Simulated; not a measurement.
Reaction (formal exchange of groups at the Al–Al bond): `[NH2][AlH][AlH2]` + `C=CSC` → `C=[C]([AlH2])SC` + `[NH2][AlH2]`

Program: an electronic-structure code. Geometries: PBE0-D4/def2-TZVP. ΔE: electronic, gas phase. CCSD(T)/CBS is the MP2 limit (def2-TZVPP, def2-QZVPP) plus CCSD(T) − MP2 in def2-TZVPP, frozen cores. This one scheme is used for every species. DFT in def2-TZVPP. Each species was taken in one conformer, which may not be the lowest.

| level | ΔE (kJ/mol) |
| --- | --- |
| r2SCAN-D4 | -14.8 |
| ωB97X-V | -12.9 |
| MP2/def2-SVP | -26.7 |
| CCSD(T)/def2-TZVPP | -12.2 |

Question: What does CCSD(T)/CBS give? (Estimate.)

Answer: Computed: -13.9 kJ/mol. The listed levels differ from it by -0.9, 1.0, -12.8, 1.7 kJ/mol.

Largest T1 diagnostic among the species: 0.012.

From BLYP to BHLYP (50 % exact exchange), in def2-TZVPP and without D4, ΔE moves by −4.3 kJ/mol. In def2-TZVPP, CCSD(T) changes the Hartree–Fock value by −6.5 kJ/mol (the triples alone add −3.0 kJ/mol) and MP2 changes it by −19.4 kJ/mol. The D4 term adds −8.8 kJ/mol with B3LYP and −4.6 kJ/mol with PBE0; it sums over pairs of atoms, weighted by their polarisabilities, and B3LYP, whose exchange is more repulsive, gets the larger term.

B3LYP here is the variant with VWN-RPA as its local correlation; programs differ in this.

CCSD(T)/CBS has its own doubt, a few kJ/mol and more with outer-core shells, so smaller differences from it don't rank the levels.

Wall-clock times of runs on species here (6 to 12 atoms): CCSD(T)/def2-SVP single point (4 runs), 0.87 to 6 s each; wB97X-V/def2-TZVPP single point (4 runs), 4 to 9.5 s each; CCSD(T)/def2-TZVPP single point (4 runs), 8 s to 2.9 min each; PBE0-D4/def2-TZVP vibrational analysis (4 runs), 46 s to 3.4 min each. They ran on 2 to 4 threads of Arm Neoverse V1 (where recorded). Some hosts were shared, so the times are rough. The program was a development build.
